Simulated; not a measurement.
The numbers below are computed, except where a source is named.
Problem. All-electron atom: Mt in [Rn] 5f14 6d7 7s1 6f1 (a chosen configuration; the ground configuration is not known). Level of theory: scalar-relativistic Kohn-Sham, PBE, spin-unpolarised, spherical densities, point nucleus (a radial shooting solver on a logarithmic mesh with Libxc functionals). Some entries of the table are withheld. Estimate them.

| orbital | occ. | eigenvalue (hartree) | <1/r> (bohr^-1) | <r^2> (bohr^2) |
|---|---|---|---|---|
| 1s | 2 | -6601.897 | 178.3 | (1) |
| 2s | 2 | -1326.403 | 41.93 | 0.002235 |
| 2p | 6 | -1008.946 | 30.22 | 0.002286 |
| 3s | 2 | -352.5634 | 14.97 | 0.01452 |
| 3p | 6 | -267.6910 | (2) | 0.01721 |
| 3d | 10 | -214.5162 | (3) | 0.01464 |
| 4s | 2 | -99.11337 | 6.535 | 0.06509 |
| 4p | 6 | -71.69306 | 5.345 | 0.08173 |
| 4d | 10 | -51.44177 | 4.792 | 0.08814 |
| 4f | 14 | -32.20570 | 4.439 | 0.08041 |
| 5s | 2 | -25.01717 | 3.074 | 0.2544 |
| 5p | 6 | (4) | 2.521 | 0.3405 |
| 5d | 10 | -8.74017 | 2.145 | 0.4427 |
| 6s | 2 | -4.40533 | 1.366 | 1.104 |
| 6p | 6 | -2.10675 | 1.039 | 1.778 |
| 5f | 14 | -2.08180 | 1.679 | 0.7049 |
| 7s | 1 | -0.51767 | 0.4967 | (5) |
| 6d | 7 | -0.45312 | 0.6741 | 4.254 |
| 6f | 1 | -0.01590 | (6) | 323.0 |

Solution. 
(1) 1s <r^2> (bohr^2): 0.0001529
(2) 3p <1/r> (bohr^-1): 11.81
(3) 3d <1/r> (bohr^-1): 10.68
(4) 5p eigenvalue (hartree): -16.00215
(5) 7s <r^2> (bohr^2): 7.300
(6) 6f <1/r> (bohr^-1): 0.06413

Cost: the run behind this needed 0.23 s of wall time on one thread (processor not recorded).
